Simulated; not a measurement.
Reactions of C$_{3}$H$_{8}$AlN (`C[CH2][AlH][CH]=N`).

Calculated with an electronic-structure code (gas phase, PBE0-D4/def2-TZVP geometries, no zero-point term in ΔE). CBS: MP2 limit from def2 TZ/QZ plus the TZ coupled-cluster correction, frozen cores. This one scheme is used for every species. DFT in def2-TZVPP. B3LYP here is the variant with VWN-RPA as its local correlation; programs differ in this. Each species was taken in one conformer, which may not be the lowest.

```tsv
reaction	CCSD/CBS(def2) (kcal/mol)	PBE0-D4 (kcal/mol)	B3LYP-D4 (kcal/mol)
`C[CH2][AlH][CH]=N` + H₂ → `C[CH2][AlH2]` + `C=N`	-8.0	-7.2	-6.9
`C[CH2][AlH][CH]=N` + `O=CO` → `CCOC=O` + `N=[CH][AlH2]`	13.2	14.2	12.6
`C[CH2][AlH][CH]=N` + H₂ → `[CH3][AlH][CH]=N` + CH₄	-22.3	-21.5	-22.1
`C[CH2][AlH][CH]=N` + `CB(O)O` → `COB(C)O` + `[CH3][AlH][CH]=N`	5.1	5.2	3.7
`C[CH2][AlH][CH]=N` + CH₄ → `[CH3][AlH][CH]=N` + ethane	-3.5	-3.0	-3.0
`C[CH2][AlH][CH]=N` + dimethylamine → `CCN(C)C` + `N=[CH][AlH2]`	9.1	9.9	9.4
`C[CH2][AlH][CH]=N` + ethane → `C[CH2][AlH][CH2]C` + `C=N`	1.4	1.2	1.7
`C[CH2][AlH][CH]=N` + `BB` → `BBC=N` + `C[CH2][AlH2]`	-2.0	-3.6	-2.9
`C[CH2][AlH][CH]=N` + `[OH][Al]([OH])[OH]` → `C[O][Al]([OH])[OH]` + `[CH3][AlH][CH]=N`	9.6	9.3	7.8
`C[CH2][AlH][CH]=N` + `C[SiH3]` → `N=[CH][AlH][CH2][SiH3]` + ethane	-7.3	-7.4	-7.0
```

Q: Give the CCSD(T)/CBS values in the same order. (Estimate.)

A: Computed: -6.5, 13.4, -21.3, 5.4, -3.0, 9.0, 1.5, -1.9, 10.0, -7.3 kcal/mol.

Largest T1 diagnostic: 0.016, for `O=CO`.

Wall times of runs on species here (2 to 16 atoms): PBE0-D4/def2-TZVPP single point (21 runs), 0.05 to 9 s each on 2 to 4 threads; PBE0-D4/def2-TZVP vibrational analysis (19 runs), 0.15 s to 5 min each on 2 to 4 threads, plus one NVIDIA H100 GPU for one of the runs. They ran on various AMD EPYC, Arm Neoverse and Intel Xeon processors (where recorded). Some hosts and some GPUs were shared, so the times are rough. The program was a development build.
